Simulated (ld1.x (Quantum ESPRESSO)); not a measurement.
Mo (Z = 42): PAW pseudisation with LDA (PZ), fully relativistic reference atom.

Input for ld1.x (Quantum ESPRESSO) 7.5:

```
&input
   title='Mo', zed=42., rel=2, dft='PZ', iswitch=3,
   config='[Kr] 4d5 5s1 5p0', rel_dist='average',
   nld=5, rlderiv=3.60, eminld=-2.0, emaxld=5.0, deld=0.02
 /
 &inputp
   pseudotype=3, lpaw=.true., tm=.true., lloc=-1, rcloc=2.25,
   nlcc=.true., new_core_ps=.true.,
   which_augfun='GAUSS', rmatch_augfun=1.20,
   file_pseudopw='Mo.UPF', file_wfcaegen='ae.wfc', file_wfcncgen='nc.wfc', file_beta='beta', file_chi='chi', file_wfcusgen='us.wfc'
 /
6
5S  1  0   1.00   0.00  2.45  3.30  0.0
5S  1  0   0.00   0.10  2.45  3.30  0.0
5P  2  1   0.00   0.00  2.80  3.25  0.0
5P  2  1   0.00   0.40  2.80  3.25  0.0
4D  3  2   5.00   0.00  1.70  2.25  0.0
4D  3  2   0.00   0.05  1.70  2.25  0.0
 &test
   configts(1)='4d5 5s1 5p0'
 /
```

Command:

```bash
ld1.x < Mo.in > Mo.out
```

Resulting log (shortened: banner, matrices, multipoles, cross overlaps and the repeated all-electron block are left out):

```
Program LD1 v.7.5
     --------------------------- All-electron run ----------------------------

     Mo
     dirac relativistic calculation

     atomic number is 42.00
     dft =PZ   lsd =0 sic =0 latt =0  beta=0.20 tr2=1.0E-14
     Exchange-correlation= PZ
                           (   1   1   0   0   0   0   0)
     mesh =1229 r(mesh) = 100.71859 a.u. xmin = -7.00 dx = 0.01250
     1 Ry =  13.60569312 eV, c = 137.03599908

     n l j   nl                  e(Ry)          e(Ha)          e(eV)
     Spin orbit split results
     1 0 0.5 1S 1( 2.00)     -1454.2208      -727.1104    -19785.6825
     2 0 0.5 2S 1( 2.00)      -205.3980      -102.6990     -2794.5823
     2 1 0.5 2P 1( 2.00)      -189.0887       -94.5443     -2572.6822
     2 1 1.5 2P 1( 4.00)      -181.2698       -90.6349     -2466.3007
     3 0 0.5 3S 1( 2.00)       -34.9223       -17.4612      -475.1423
     3 1 0.5 3P 1( 2.00)       -28.7122       -14.3561      -390.6488
     3 1 1.5 3P 1( 4.00)       -27.4235       -13.7117      -373.1156
     4 0 0.5 4S 1( 2.00)        -4.7327        -2.3664       -64.3920
     4 1 0.5 4P 1( 2.00)        -2.9621        -1.4811       -40.3018
     4 1 1.5 4P 1( 4.00)        -2.7763        -1.3882       -37.7740
     3 2 1.5 3D 1( 4.00)       -16.4011        -8.2006      -223.1484
     3 2 2.5 3D 1( 6.00)       -16.1569        -8.0784      -219.8255
     4 2 1.5 4D 1( 2.00)        -0.2984        -0.1492        -4.0605
     4 2 2.5 4D 1( 3.00)        -0.2834        -0.1417        -3.8553
     5 0 0.5 5S 1( 1.00)        -0.3182        -0.1591        -4.3293
     5 1 0.5 5P 1( 0.00)        -0.0910        -0.0455        -1.2377
     5 1 1.5 5P 1( 0.00)        -0.0832        -0.0416        -1.1321
     Averaged results
     1 0     1S 1( 2.00)     -1454.2208      -727.1104    -19785.6825
     2 0     2S 1( 2.00)      -205.3980      -102.6990     -2794.5823
     2 1     2P 1( 6.00)      -183.8761       -91.9380     -2501.7612
     3 0     3S 1( 2.00)       -34.9223       -17.4612      -475.1423
     3 1     3P 1( 6.00)       -27.8530       -13.9265      -378.9600
     4 0     4S 1( 2.00)        -4.7327        -2.3664       -64.3920
     4 1     4P 1( 6.00)        -2.8383        -1.4191       -38.6166
     3 2     3D 1(10.00)       -16.2546        -8.1273      -221.1546
     4 2     4D 1( 5.00)        -0.2894        -0.1447        -3.9374
     5 0     5S 1( 1.00)        -0.3182        -0.1591        -4.3293
     5 1     5P 1( 0.00)        -0.0858        -0.0429        -1.1673

     final scf error:  2.9E-15 reached in  25 iterations

     Etot =   -8089.999557 Ry,   -4044.999778 Ha, -110070.051331 eV

     Ekin =    8386.328776 Ry,    4193.164388 Ha,  114101.815760 eV
     Encl =  -19554.992561 Ry,   -9777.496280 Ha, -266059.227802 eV
     Eh   =    3317.506981 Ry,    1658.753490 Ha,   45136.981911 eV
     Exc  =    -238.842753 Ry,    -119.421376 Ha,   -3249.621201 eV

     normalization and overlap integrals

     s(1S/1S) =  1.000000  <r> =   0.0352  <r2> =    0.0017  r(max) =   0.0229
     s(2S/2S) =  1.000000  <r> =   0.1536  <r2> =    0.0279  r(max) =   0.1303
     s(2P/2P) =  1.000000  <r> =   0.1308  <r2> =    0.0210  r(max) =   0.1015
     s(2P/2P) =  1.000000  <r> =   0.1354  <r2> =    0.0224  r(max) =   0.1054
     s(3S/3S) =  1.000000  <r> =   0.4295  <r2> =    0.2115  r(max) =   0.3819
     s(3P/3P) =  1.000000  <r> =   0.4239  <r2> =    0.2094  r(max) =   0.3724
     s(3P/3P) =  1.000000  <r> =   0.4345  <r2> =    0.2198  r(max) =   0.3819
     s(4S/4S) =  1.000000  <r> =   1.1061  <r2> =    1.3894  r(max) =   0.9874
     s(4P/4P) =  1.000000  <r> =   1.2153  <r2> =    1.6983  r(max) =   1.0511
     s(4P/4P) =  1.000000  <r> =   1.2475  <r2> =    1.7901  r(max) =   1.0777
     s(3D/3D) =  1.000000  <r> =   0.4135  <r2> =    0.2059  r(max) =   0.3206
     s(3D/3D) =  1.000000  <r> =   0.4170  <r2> =    0.2092  r(max) =   0.3246
     s(4D/4D) =  1.000000  <r> =   1.9845  <r2> =    4.9814  r(max) =   1.3838
     s(4D/4D) =  1.000000  <r> =   2.0167  <r2> =    5.1559  r(max) =   1.4012
     s(5S/5S) =  1.000000  <r> =   3.5469  <r2> =   14.4768  r(max) =   2.9295
     s(5P/5P) =  1.000000  <r> =   5.0372  <r2> =   29.9263  r(max) =   3.9544
     s(5P/5P) =  1.000000  <r> =   5.2021  <r2> =   31.9277  r(max) =   4.0545

     ------------------------ End of All-electron run ------------------------

     --------------------- Generating PAW atomic setup --------------------

      Generating local potential from pseudized AE potential:
      Matching radius rcloc =   2.2500

      Local pseudo, rcloc= 2.253 Estimated cut-off energy=     4.91 Ry

      Computing core charge for nlcc:

       r > 1.44 : true rho core
      Core charge pseudized with two Bessel functions
      Integrated core pseudo-charge :  11.93

     Fully relativistic calculation: |psi|^2

     Wfc 5S LC norm =  0.99996986 SC norm =  0.00002878 missing  0.00000136
     Speed at rcutus      0.305 a.u.,  v/c =  0.002227,  (v/c)^2 =  0.00000496

     Wfc 5P LC norm =  0.99998580 SC norm =  0.00001408 missing  0.00000012
     Speed at rcutus      0.322 a.u.,  v/c =  0.002348,  (v/c)^2 =  0.00000551

     Wfc 5P LC norm =  0.99998671 SC norm =  0.00001103 missing  0.00000226
     Speed at rcutus      0.313 a.u.,  v/c =  0.002283,  (v/c)^2 =  0.00000521

     Wfc 4D LC norm =  0.99989374 SC norm =  0.00010625 missing  0.00000001
     Speed at rcutus      0.597 a.u.,  v/c =  0.004359,  (v/c)^2 =  0.00001900

     Wfc 4D LC norm =  0.99989650 SC norm =  0.00010270 missing  0.00000081
     Speed at rcutus      0.604 a.u.,  v/c =  0.004410,  (v/c)^2 =  0.00001945
      Wfc-us  5S rcutus= 3.278  Estimated cut-off energy=     4.29 Ry
      Wfc-us  5S rcutus= 3.278  Estimated cut-off energy=     5.15 Ry
      Wfc-us  5P rcutus= 3.278  Estimated cut-off energy=     6.74 Ry
      Wfc-us  5P rcutus= 3.278  Estimated cut-off energy=     6.70 Ry
      Wfc-us  5P rcutus= 3.278  Estimated cut-off energy=     7.49 Ry
      Wfc-us  5P rcutus= 3.278  Estimated cut-off energy=     7.40 Ry
      Wfc-us  4D rcutus= 2.253  Estimated cut-off energy=    22.73 Ry
      Wfc-us  4D rcutus= 2.253  Estimated cut-off energy=    22.70 Ry
      Wfc-us  4D rcutus= 2.253  Estimated cut-off energy=    24.68 Ry
      Wfc-us  4D rcutus= 2.253  Estimated cut-off energy=    24.48 Ry

     Required augmentation: GAUSS   radius:    1.200000
     Message from routine us2paw:
     GAUSS augmentation functions are ususally harder than BESSEL; use BESSEL instead unless you have discontinuity in local potential

     Estimated PAW energy = -248.150808 Ryd

     ------------------- End of pseudopotential generation -------------------

     Computing logarithmic derivative in   3.60060
     Computing logarithmic derivative in   3.60060
     Computing the partial wave expansion
     R is outside the sphere for l=    0 j= 0.50
     R is outside the sphere for l=    0 j= 0.50
     R is outside the sphere for l=    1 j= 0.50
     R is outside the sphere for l=    1 j= 0.50
     R is outside the sphere for l=    1 j= 1.50
     R is outside the sphere for l=    1 j= 1.50
     R is outside the sphere for l=    2 j= 1.50
     R is outside the sphere for l=    2 j= 1.50
     R is outside the sphere for l=    2 j= 2.50
     R is outside the sphere for l=    2 j= 2.50

     ---------------------- Testing the pseudopotential ----------------------

     Mo
     dirac relativistic calculation

     atomic number is 42.00   valence charge is  6.00
     dft = SLA  PZ   NOGX NOGC   lsd =0 sic =0 latt =0  beta=0.20 tr2=1.0E-14
     mesh =1229 r(mesh) = 100.71859 xmin = -7.00 dx = 0.01250

     n l  j  nl             e AE (Ry)       e PS (Ry)    De AE-PS (Ry)
     3 2 1.5 4D   1( 2.00)       -0.29844       -0.29844        0.00000
     3 2 2.5 4D   1( 3.00)       -0.28336       -0.28336        0.00000
     1 0 0.5 5S   1( 1.00)       -0.31820       -0.31820        0.00000
     2 1 0.5 5P   1( 0.00)       -0.09097       -0.09097       -0.00000
     2 1 1.5 5P   1( 0.00)       -0.08321       -0.08321        0.00000

     eps = 1.3E-15  iter =  4

     Etot =   -8089.999557 Ry,   -4044.999778 Ha, -110070.051331 eV
     Etotps =  -248.150811 Ry,    -124.075406 Ha,   -3376.263789 eV

     Ekin =      41.761600 Ry,      20.880800 Ha,     568.195514 eV
     Encl =     -65.899324 Ry,     -32.949662 Ha,    -896.605975 eV
     Ehrt =      14.829666 Ry,       7.414833 Ha,     201.767879 eV
     Ecxc =    -238.842753 Ry,    -119.421377 Ha,   -3249.621207 eV
     (Ecc =     -17.987942 Ry,      -8.993971 Ha,    -244.738413 eV)

     ---------------------- End of pseudopotential test ----------------------
```

Generation and configuration tests took about 7 s on one core of a shared server CPU.

Transferability test of the new file with ld1.x, input:

```
&input
   title='Mo', zed=42., rel=2, dft='PZ', iswitch=2,
   config='[Kr] 4d5 5s1 5p0', rel_dist='average'
 /
 &test
   file_pseudo='Mo.UPF', nconf=8,
   configts(1)='4d5 5s1 5p0',
   configts(2)='4d5 5s0 5p0',
   configts(3)='4d4 5s0 5p0',
   configts(4)='4d3 5s0 5p0',
   configts(5)='4d4 5s1 5p1',
   configts(6)='4d5 5s0.5 5p0',
   configts(7)='4d4 5s2 5p0',
   configts(8)='4d6 5s0 5p0'
 /
```

```bash
ld1.x < Mo.test.in > Mo.test.out
```

Pseudopotential blocks of its output, shortened (energy terms left out; the distinct warnings before each block abridged to one line each):

```
     ---------------------- Testing the pseudopotential ----------------------

     n l  j  nl             e AE (Ry)       e PS (Ry)    De AE-PS (Ry)
     3 2 1.5 4D   1( 2.00)       -0.29844       -0.29844        0.00000
     3 2 2.5 4D   1( 3.00)       -0.28336       -0.28336        0.00000
     1 0 0.5 5S   1( 1.00)       -0.31820       -0.31820        0.00000
     2 1 0.5 5P   1( 0.00)       -0.09097       -0.09097       -0.00000
     2 1 1.5 5P   1( 0.00)       -0.08321       -0.08321        0.00000

     eps = 1.1E-15  iter =  4

     Etot =   -8089.999557 Ry,   -4044.999778 Ha, -110070.051331 eV
     Etotps =  -248.150811 Ry,    -124.075406 Ha,   -3376.263789 eV

     ---------------------- End of pseudopotential test ----------------------

          BEWARE! Errors in PS-KS equations
     ---------------------- Testing the pseudopotential ----------------------

     n l  j  nl             e AE (Ry)       e PS (Ry)    De AE-PS (Ry)
     3 2 1.5 4D   1( 2.00)       -0.79324       -0.79258       -0.00065
     3 2 2.5 4D   1( 3.00)       -0.77730       -0.77670       -0.00061
     1 0 0.5 5S   1( 0.00)       -0.74597       -0.75029        0.00431
     2 1 0.5 5P   1( 0.00)       -0.45600       -0.45635        0.00035
     2 1 1.5 5P   1( 0.00)       -0.44171       -0.44205        0.00034

     eps = 6.8E-17  iter = 19

     Etot =   -8089.471354 Ry,   -4044.735677 Ha, -110062.864766 eV
     Etotps =  -247.622437 Ry,    -123.811218 Ha,   -3369.074887 eV
     dEtot_ae =       0.528203 Ry
     dEtot_ps =       0.528375 Ry,   Delta E=      -0.000172 Ry

     ---------------------- End of pseudopotential test ----------------------

          BEWARE! Errors in PS-KS equations
     Warning: n=1, l=0 expected 0 nodes, found 1
     Warning: n=3, l=2 expected 0 nodes, found 1
     ---------------------- Testing the pseudopotential ----------------------

     n l  j  nl             e AE (Ry)       e PS (Ry)    De AE-PS (Ry)
     3 2 1.5 4D   1( 1.60)       -1.55869       -1.57228        0.01359  !
     3 2 2.5 4D   1( 2.40)       -1.54013       -1.55351        0.01337  !
     1 0 0.5 5S   1( 0.00)       -1.32319       -1.44851        0.12532  !
     2 1 0.5 5P   1( 0.00)       -0.95808       -0.96023        0.00215
     2 1 1.5 5P   1( 0.00)       -0.93529       -0.93738        0.00209

     eps = 7.2E-15  iter = 18

     Etot =   -8088.317280 Ry,   -4044.158640 Ha, -110047.162790 eV
     Etotps =  -246.463604 Ry,    -123.231802 Ha,   -3353.308157 eV
     dEtot_ae =       1.682277 Ry
     dEtot_ps =       1.687208 Ry,   Delta E=      -0.004931 Ry

     ---------------------- End of pseudopotential test ----------------------

          BEWARE! Errors in PS-KS equations
     ---------------------- Testing the pseudopotential ----------------------

     n l  j  nl             e AE (Ry)       e PS (Ry)    De AE-PS (Ry)
     3 2 1.5 4D   1( 1.20)       -2.44595       -2.49685        0.05091  !
     3 2 2.5 4D   1( 1.80)       -2.42466       -2.47475        0.05009  !
     1 0 0.5 5S   1( 0.00)       -1.97920       -1.98905        0.00985  !
     2 1 0.5 5P   1( 0.00)       -1.54514       -1.55994        0.01480  !
     2 1 1.5 5P   1( 0.00)       -1.51361       -1.52775        0.01414  !

     eps = 9.6E-15  iter = 19

     Etot =   -8086.335872 Ry,   -4043.167936 Ha, -110020.204362 eV
     Etotps =  -244.452392 Ry,    -122.226196 Ha,   -3325.944229 eV
     dEtot_ae =       3.663685 Ry
     dEtot_ps =       3.698419 Ry,   Delta E=      -0.034735 Ry

     ---------------------- End of pseudopotential test ----------------------

          BEWARE! Errors in PS-KS equations
     Warning: n=2, l=1 expected 0 nodes, found 1
     ---------------------- Testing the pseudopotential ----------------------

     n l  j  nl             e AE (Ry)       e PS (Ry)    De AE-PS (Ry)
     3 2 1.5 4D   1( 1.60)       -0.52907       -1.05449        0.52542  !
     3 2 2.5 4D   1( 2.40)       -0.51186       -1.03637        0.52450  !
     1 0 0.5 5S   1( 1.00)       -0.43691       -0.05801       -0.37889  !
     2 1 0.5 5P   1( 0.33)       -0.17112       -0.56881        0.39769  !
     2 1 1.5 5P   1( 0.67)       -0.16019       -0.55207        0.39189  !

     eps = 8.0E-15  iter = 40

     Etot =   -8089.723500 Ry,   -4044.861750 Ha, -110066.295394 eV
     Etotps =  -247.274086 Ry,    -123.637043 Ha,   -3364.335331 eV
     dEtot_ae =       0.276056 Ry
     dEtot_ps =       0.876726 Ry,   Delta E=      -0.600669 Ry

     ---------------------- End of pseudopotential test ----------------------

          BEWARE! Errors in PS-KS equations
     ---------------------- Testing the pseudopotential ----------------------

     n l  j  nl             e AE (Ry)       e PS (Ry)    De AE-PS (Ry)
     3 2 1.5 4D   1( 2.00)       -0.53588       -0.79258        0.25670  !
     3 2 2.5 4D   1( 3.00)       -0.52040       -0.77670        0.25630  !
     1 0 0.5 5S   1( 0.50)       -0.52624       -0.52624        0.00000
     2 1 0.5 5P   1( 0.00)       -0.26672       -0.34673        0.08002  !
     2 1 1.5 5P   1( 0.00)       -0.25567       -0.33238        0.07670  !

     eps = 8.4E-15  iter = 19

     Etot =   -8089.789060 Ry,   -4044.894530 Ha, -110067.187382 eV
     Etotps =  -247.885559 Ry,    -123.942779 Ha,   -3372.654841 eV
     dEtot_ae =       0.210496 Ry
     dEtot_ps =       0.265253 Ry,   Delta E=      -0.054756 Ry

     ---------------------- End of pseudopotential test ----------------------

          Warning: convergence not achieved
     ---------------------- Testing the pseudopotential ----------------------

     n l  j  nl             e AE (Ry)       e PS (Ry)    De AE-PS (Ry)
     3 2 1.5 4D   1( 1.60)       -0.43636       -0.03107       -0.40529  !
     3 2 2.5 4D   1( 2.40)       -0.41953       -0.97745        0.55792  !
     1 0 0.5 5S   1( 2.00)       -0.37341       -0.13344       -0.23997  !
     2 1 0.5 5P   1( 0.00)       -0.12059       -0.12059        0.00000
     2 1 1.5 5P   1( 0.00)       -0.11080       -0.11080        0.00000

     eps = 2.5E-01  iter =201

     Etot =   -8089.989378 Ry,   -4044.994689 Ha, -110069.912852 eV
     Etotps =  -235.291460 Ry,    -117.645730 Ha,   -3201.303397 eV
     dEtot_ae =       0.010178 Ry
     dEtot_ps =      12.859352 Ry,   Delta E=     -12.849174 Ry

     ---------------------- End of pseudopotential test ----------------------

          BEWARE! Errors in PS-KS equations
     ---------------------- Testing the pseudopotential ----------------------

     n l  j  nl             e AE (Ry)       e PS (Ry)    De AE-PS (Ry)
     3 2 1.5 4D   1( 2.40)       -0.19338       -0.01740       -0.17597  !
     3 2 2.5 4D   1( 3.60)       -0.17987       -0.09252       -0.08735  !
     1 0 0.5 5S   1( 0.00)       -0.27347       -0.27347        0.00000
     2 1 0.5 5P   1( 0.00)       -0.06788       -0.06788        0.00000
     2 1 1.5 5P   1( 0.00)       -0.06176       -0.06176        0.00000

     eps = 3.6E-15  iter = 94

     Etot =   -8089.939217 Ry,   -4044.969609 Ha, -110069.230370 eV
     Etotps =  -232.997552 Ry,    -116.498776 Ha,   -3170.093190 eV
     dEtot_ae =       0.060340 Ry
     dEtot_ps =      15.153260 Ry,   Delta E=     -15.092920 Ry

     ---------------------- End of pseudopotential test ----------------------
```
